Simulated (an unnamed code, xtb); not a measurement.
One start, two levels: C2H10OSi2 (intended: SMILES C[C@@H]([SiH3])[SiH2]O), force-field geometry of the drawing.

```xyz
15

C      0.6831    -1.1658    -0.8237
C     -0.3542    -0.5581     0.1175
Si     0.4168    -0.1437     1.7751
Si    -1.1032     0.9946    -0.6231
O      0.1155     2.1781    -0.8727
H      0.2137    -1.4146    -1.7993
H      1.0885    -2.1040    -0.3882
H      1.5235    -0.4598    -0.9980
H     -1.1694    -1.2929     0.2847
H     -0.6081     0.4195     2.6666
H      1.4958     0.8373     1.5852
H      0.9682    -1.3667     2.3767
H     -1.7412     0.6652    -1.9065
H     -2.1193     1.5292     0.2955
H      0.5899     1.8817    -1.6898
```
Charge 0, spin multiplicity 1.

With GFN2-xTB (xtb) the first stationary point (minimum) lies 6.54 kcal/mol below the start; the intended bonds are there; point group C1.

Problem. What does B3LYP (VWN5)/def2-TZVP, restricted as run in the unnamed code give from the same start?

Solution. The same connectivity: the first stationary point (minimum) lies 4.52 kcal/mol below the start; the intended bonds are there; point group C1.
Bonds (Å): C1–C2 1.546, C1–H6 1.093, C1–H7 1.093, C1–H8 1.093, C2–Si3 1.889, C2–Si4 1.879, C2–H9 1.100, Si3–H10 1.484, Si3–H11 1.483, Si3–H12 1.486, Si4–O5 1.657, Si4–H13 1.489, Si4–H14 1.479, O5–H15 0.960; angles (°): C2–C1–H6 111.7, C2–C1–H7 111.8, C2–C1–H8 111.4, H6–C1–H7 107.3, H6–C1–H8 107.5, H7–C1–H8 107.0, C1–C2–Si3 111.5, C1–C2–Si4 112.5, C1–C2–H9 108.9, Si3–C2–Si4 114.0, Si3–C2–H9 105.2, Si4–C2–H9 104.1, C2–Si3–H10 111.1, C2–Si3–H11 110.7 (the first ones only). B3LYP (VWN5): Another start of this set ends 0.42 kcal/mol lower at this level (same bonds; that end against this one: another conformation, C–C–Si–O torsions 179° against 70°; C1). Bonds are judged by distance (1.2 times the sum of covalent radii, 1.32 for bridging hydrogen, 1.5 where pieces are held stiffly; atoms across a flat four-ring of two O, N, S or halogen bridges, and doubly bridged s-block atoms, are not joined).
